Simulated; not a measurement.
The lithium ion Li+, 2 electrons, occupied as [He].

Calculated with a radial shooting solver on a logarithmic mesh with Libxc functionals: scalar-relativistic Kohn-Sham, exchange-only LDA, spin-polarised, spherical densities, finite nucleus; Fermi nuclear charge, rms radius 2.444 fm.

Energy parts (eV):
total: -190.736
kinetic: 190.775
electron-nucleus: -431.562
Hartree: 87.891
exchange: -37.840

Orbitals (lengths in bohr, moments of r in powers of bohr; <r^-3> diverges for s and p1/2; r(max) is where P^2 peaks; r(90%) holds 90 % of the orbital's charge):
| orbital | occ. | eigenvalue (eV) | <r^-3> | r(90%) | r(max) |
|---|---|---|---|---|---|
| 1s | 2 | -57.7293 | - | 1.07 | 0.3656 |
| 2s | 0 | -6.1821 | - | 5.39 | 2.715 |
| 2p | 0 | -4.2453 | 0.1379 | 6.34 | 2.858 |

The highest occupied level is 1s at -57.729 eV. The electron density at the nucleus is 13.4 e/bohr^3 (large components only). Summed over all electrons, <r^2> = 0.9472 bohr^2, which gives a Langevin (diamagnetic) susceptibility term of -0.75 x 10^-6 cm^3/mol. The density falls to 0.001 e/bohr^3 at r = 1.87 bohr.

The calculation behind this took 0.51 s of wall time on one thread (processor not recorded).
